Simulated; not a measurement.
Reaction: SF2 (fluoro thiohypofluorite, SMILES FSF) + H+ → HSF2+ (SMILES F[SH+]F)
Each species at its own B3LYP-D3(BJ)/def2-TZVP minimum.

Total energies in hartree. Open shells are spin-unrestricted; no spin-orbit coupling. Cores are frozen in correlated methods. No relativity.

| species | HF/cc-pV(T+d)Z | CCSD(T)/cc-pV(T+d)Z | HF/cc-pV(Q+d)Z | CCSD(T)/cc-pV(Q+d)Z | CCSDT(Q)/cc-pV(T+d)Z |
|---|---|---|---|---|---|
| 1: SF2 (fluoro thiohypofluorite, SMILES FSF) | -596.44189 | -597.15428 | -596.46575 | -597.24113 | -597.15618 |
| 2: HSF2+ (SMILES F[SH+]F) | -596.71132 | -597.42394 | -596.73504 | -597.50761 | -597.42572 |

**Question.** Work out the proton affinity (enthalpy at 298 K, B3LYP-D3(BJ) rigid-rotor harmonic-oscillator terms), positive where energy is released in kcal/mol: take Hartree-Fock from cc-pV(Q+d)Z, extrapolate the CCSD(T) correlation energy as X^-3 (X = 3, 4), and add CCSDT(Q) - CCSD(T) in cc-pV(T+d)Z. The further terms named in the bracket sum to -0.00879 hartree. 1 hartree = 627.51 kcal/mol.

**Answer.** 
Species 1: correlation (64·(-0.77538) - 27·(-0.71239))/37 = -0.82135; step -0.00190; E1 = -596.46575 + (-0.82135) + (-0.00190) = -597.28900
H+ has no electrons: E = 0
Species 2: correlation (64·(-0.77257) - 27·(-0.71262))/37 = -0.81632; step -0.00178; E2 = -596.73504 + (-0.81632) + (-0.00178) = -597.55314
+1·E1 -1·E2 -0.00879 = 0.25535 hartree = 160.2 kcal/mol.
